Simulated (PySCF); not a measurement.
The aim was a calculation of cadmium atom (Cd), singlet (core potentials on Cd) with HF/def2-SVP, IEF-PCM(water) (PySCF).

PySCF was given this input:
```python
from pyscf import gto, scf, solvent

mol = gto.Mole()
mol.atom = '''
    Cd    0.000000    0.000000    0.000000
'''
mol.basis = 'def2-svp'
mol.ecp = {'Cd': 'def2-svp'}
mol.charge = 0
mol.spin = 0
mol.verbose = 3
mol.build()

mf = scf.RHF(mol)
mf = mf.PCM()
mf.with_solvent.method = 'IEFPCM-SMD'
mf.with_solvent.eps = 78.3553
mf.kernel()
```

What the program printed (banner, timings and long lists left out):

```
WARN: PCM is an experimental feature. It is still in testing.
Features and APIs may be changed in the future.

Traceback (most recent call last):
  File "input.py", line 18, in <module>
  File "<string>", line 2, in kernel
  File "site-packages/pyscf/scf/hf.py", line 2099, in scf
  File "site-packages/pyscf/scf/hf.py", line 132, in kernel
  File "site-packages/pyscf/solvent/_attach_solvent.py", line 88, in get_veff
  File "site-packages/pyscf/solvent/ddcosmo.py", line 764, in kernel
  File "site-packages/pyscf/solvent/pcm.py", line 470, in _get_vind
  File "site-packages/pyscf/solvent/pcm.py", line 445, in build
RuntimeError: Unknown implicit solvent model: IEFPCM-SMD
```

### Question
Why isn't this the intended calculation, and what should change?

### Answer
The model's name is misspelt. The run stops with an error: `RuntimeError: Unknown implicit solvent model: IEFPCM-SMD`. Mend: 'IEF-PCM'.
```diff
 mf = mf.PCM()
-mf.with_solvent.method = 'IEFPCM-SMD'
+mf.with_solvent.method = 'IEF-PCM'
 mf.with_solvent.eps = 78.3553
```
The mended run converges to -166.84862 Eh.
